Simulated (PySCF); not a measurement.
Correlation energy of At (astatine, neutral)

[Xe] 4f14 5d10 6s1 6p5 6d1, one real determinant (an excited configuration). Computed with PySCF 2.14 in aug-cc-pwCVTZ-DK3 (11s10p8d5f1g, 125 functions), with the spin-free X2C one-electron Hamiltonian (Gaussian nucleus). Frozen: [Xe] 4f14 5d10; 7 electrons correlated.

MP2 pair energies summed by pair of shells (mhartree):

```
 pair  energy  share (%)
6p-6p  -92.73       72.0
6p-6d  -21.45       16.7
6s-6p  -13.91       10.8
6s-6d   -0.65        0.5
```

Total MP2 correlation energy: -128.74 mhartree.

Same-spin part -25.92 and opposite-spin part -102.82 mhartree; SCS-MP2 scales them by 1/3 and 6/5 to -132.02 mhartree.

The reference is one real determinant that mixes LS terms of this configuration.
